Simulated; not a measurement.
Polarisability of the nitrogen ion N+, [He] 2s2 2p2, at imaginary frequency. All-electron calculation, non-relativistic Kohn-Sham, LDA (Slater exchange, Perdew-Wang correlation), spin-unpolarised, spherical densities, point nucleus. Program: a radial shooting solver on a logarithmic mesh with Libxc functionals. Response by self-consistent Sternheimer equations with the Hartree and adiabatic LDA kernel.

w (hartree)  alpha1(iw) (bohr^3)
0.00266                    3.839
0.0143                     3.837
0.0360                     3.828
0.0697                     3.798
0.118                      3.724
0.186                      3.571
0.280                      3.292
0.413                      2.857
0.605                      2.281
0.892                      1.640
1.35                       1.038
2.12                      0.5599
3.59                      0.2445
6.94                     0.07860
17.5                     0.01514

Static values: alpha1 = 3.839 bohr^3 (0.5688 angstrom^3; uncoupled 5.662). C6 = 8.487, triple-dipole C9 = 23.35 atomic units. One-pole (London) frequency 4 C6 / (3 alpha1^2) = 0.768 hartree, against 0.765 for minus the highest occupied eigenvalue. The dipole shielding factor is 0.857, as the force sum rule N/Z = 0.857 demands.

Timing: the run behind this took 0.16 s of wall time on one thread (processor not recorded).
